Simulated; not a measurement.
# Scan of the B2–Cl3 bond length

CH3BBrCl (SMILES CB(Cl)Br), singlet, at its PBE0-D4/def2-TZVP minimum:

```csv
atom,x (Å),y (Å),z (Å)
C1,0.0572,0.7565,0.0317
B2,0.0218,-0.7937,0.0058
Cl3,1.0795,-1.7678,0.9941
Br4,-1.2195,-1.7061,-1.1369
H5,0.8201,1.1575,0.6987
H6,0.2233,1.1444,-0.9783
H7,-0.9211,1.1413,0.3391
```

The bond length B2–Cl3 (1.745 Å at the minimum) is set to the values below, the two halves moving rigidly along the bond. Each method's energies count from its own value at the PBE0-D4 minimum structure. Program: an electronic-structure code. Basis: def2-TZVPP. Cores are frozen in the correlated methods. Filled d shells of the heavier atoms are correlated. The def2 sets are not built for correlating such inner shells, so the correlated values are less sure here. B3LYP uses VWN-RPA correlation.

CCSD(T) energies along the scan:
```json
{"bond length (Å)": "1.431", "CCSD(T) (eV)": "2.110"}
{"bond length (Å)": "1.504", "CCSD(T) (eV)": "1.094"}
{"bond length (Å)": "1.612", "CCSD(T) (eV)": "0.284"}
{"bond length (Å)": "1.738", "CCSD(T) (eV)": "0.002"}
{"bond length (Å)": "1.877", "CCSD(T) (eV)": "0.150"}
{"bond length (Å)": "2.027", "CCSD(T) (eV)": "0.577"}
{"bond length (Å)": "2.187", "CCSD(T) (eV)": "1.155"}
{"bond length (Å)": "2.355", "CCSD(T) (eV)": "1.789"}
{"bond length (Å)": "2.530", "CCSD(T) (eV)": "2.418"}
```
They count from the CCSD(T) energy at the PBE0-D4 minimum.

Minimum and curvature along this coordinate at CCSD(T): A fifth-order fit through the nearest points gives 1.751 Å, with a curvature of about 23 eV/Å².

Task: Treat the two halves as rigid bodies and work out the harmonic wavenumber of this stretch from that curvature (ν̃ = 521.5 √(k/μ) cm⁻¹ with k in eV/Å² and μ in u).

Result: The halves weigh 105.75 and 35.45 u, so μ = 105.75 × 35.45/141.20 = 26.550 u and ν̃ = 521.5 √(23/26.550) ≈ 490 cm⁻¹. A true normal mode mixes in other motions, so this is a guide only.

Largest difference from the CCSD(T) curve over the scan: PBE-D4 0.239; B3LYP-D4 0.181; HF 0.094; MP2 0.130 eV. Each curve counts from its own value at the minimum.

T1 diagnostic: at most 0.015.

For scale, one of the runs: CCSD(T)/def2-TZVPP, 194 basis functions (an equivalent command: `dft run in.yaml --threads 4`). Time: 61 s of wall clock on 4 CPU threads; the host was shared. Peak host memory: 2.2 GiB.
